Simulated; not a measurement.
Values are calculated unless marked as measured or tabulated.
Mt, 109 electrons, occupied as [Rn] 5f14 6d7 7s2 (a chosen configuration; the ground configuration is not known). Level of theory: Dirac Kohn-Sham, LDA (Slater exchange, Perdew-Wang correlation), spin-unpolarised, spherical densities, point nucleus; open shells are shared between the two j in proportion to 2j + 1 (a radial shooting solver on a logarithmic mesh with Libxc functionals).

Unscreened Slater integrals over Kohn-Sham orbitals (cm^-1). Large and small components are both included. Empty in this configuration: 7p1/2.

\begin{tabular}{lr}
integral & value \\ \hline
F0(6d5/2,6d5/2) & 96537 \\
F2(6d5/2,6d5/2) & 49700 \\
F4(6d5/2,6d5/2) & 32669 \\
F0(6d5/2,6d3/2) & 100820 \\
F2(6d5/2,6d3/2) & 51931 \\
G2(6d5/2,6d3/2) & 51636 \\
G4(6d5/2,6d3/2) & 34068 \\
F0(6d5/2,7s1/2) & 81935 \\
G2(6d5/2,7s1/2) & 31996 \\
F0(6d5/2,6p3/2) & 114290 \\
F2(6d5/2,6p3/2) & 54007 \\
G1(6d5/2,6p3/2) & 60525 \\
G3(6d5/2,6p3/2) & 37724 \\
F0(6d5/2,7p1/2) & 66833 \\
G3(6d5/2,7p1/2) & 15617 \\
F0(6d3/2,6d3/2) & 105730 \\
F2(6d3/2,6d3/2) & 55009 \\
F0(6d3/2,7s1/2) & 84236 \\
G2(6d3/2,7s1/2) & 28834 \\
F0(6d3/2,6p3/2) & 121690 \\
F2(6d3/2,6p3/2) & 60332 \\
G1(6d3/2,6p3/2) & 71511 \\
G3(6d3/2,6p3/2) & 44530 \\
F0(6d3/2,7p1/2) & 68031 \\
G1(6d3/2,7p1/2) & 19448 \\
F0(7s1/2,7s1/2) & 74015 \\
F0(7s1/2,6p3/2) & 90444 \\
G1(7s1/2,6p3/2) & 12627 \\
F0(7s1/2,7p1/2) & 62789 \\
G1(7s1/2,7p1/2) & 39172 \\
F0(6p3/2,6p3/2) & 148650 \\
F2(6p3/2,6p3/2) & 81267 \\
F0(6p3/2,7p1/2) & 71039 \\
G2(6p3/2,7p1/2) & 4513.4 \\
F0(7p1/2,7p1/2) & 55673 \\
\end{tabular}

The run behind this took 0.25 s on one thread of Arm Neoverse V2. The host was shared, so the time is rough.
